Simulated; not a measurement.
Consider the ligand exchange at the Si–C bond: `CC([SiH3])[SeH]` + `[OH][Al]([OH])[F]` → `[OH][Al]([F])[O][SiH3]` + `CC[SeH]`.

Isolated molecules relaxed with PBE0-D4/def2-TZVP; ΔE leaves out vibrations. CBS: MP2 limit from def2 TZ/QZ plus the TZ coupled-cluster correction, frozen cores. Functionals use def2-TZVPP. For Se outer-core shells are correlated without core-valence functions, which leaves a few kJ/mol of doubt a bond. Scalar relativity is left out up to krypton. One conformer a species, not always the lowest.

| level | ΔE (kJ/mol) |
| --- | --- |
| LDA (SPW92) | -96.6 |
| revPBE | -107.3 |
| r2SCANh | -116.7 |
| SCS-MP2/def2-QZVPP | -120.2 |

**Question.** What does CCSD(T)/CBS give? (An estimate is asked.)

**Answer.** The program gave: -113.1 kJ/mol. The listed levels differ from it by 16.5, 5.8, -3.6, -7.1 kJ/mol.

Largest T1 diagnostic among the species: 0.012.

The D4 term adds +8.5 kJ/mol with B3LYP and +4.4 kJ/mol with PBE0; it sums over pairs of atoms, weighted by their polarisabilities, and B3LYP, whose exchange is more repulsive, gets the larger term. From r2SCAN to r2SCAN0 (25 % exact exchange), in def2-TZVPP and without D4, ΔE moves by −3.4 kJ/mol. Leaving LDA and LC-ωPBE aside and taking each functional with its dispersion term where it has one, the values, not all of them listed here, spread over 32.1 kJ/mol, from BHLYP-D4 to revPBE-D4. LDA lies +7.3 kJ/mol from PBE without D4.

CCSD(T)/CBS has its own doubt, a few kJ/mol and more with outer-core shells, so smaller differences from it don't rank the levels.

B3LYP here is the variant with VWN-RPA as its local correlation; programs differ in this.

Wall-clock times of runs on species here (6 to 12 atoms): revPBE-D4/def2-TZVPP single point (4 runs), 1.5 to 2.7 s each; BHLYP-D4/def2-TZVPP single point (4 runs), 2.2 to 4 s each; MP2/def2-QZVPP single point (4 runs), 11 to 30 s each; PBE0-D4/def2-TZVP vibrational analysis (4 runs), 79 s to 2.6 min each. They ran on 2 to 4 threads of Arm Neoverse V2 (where recorded). Some hosts were shared, so the times are rough. The program was a development build.
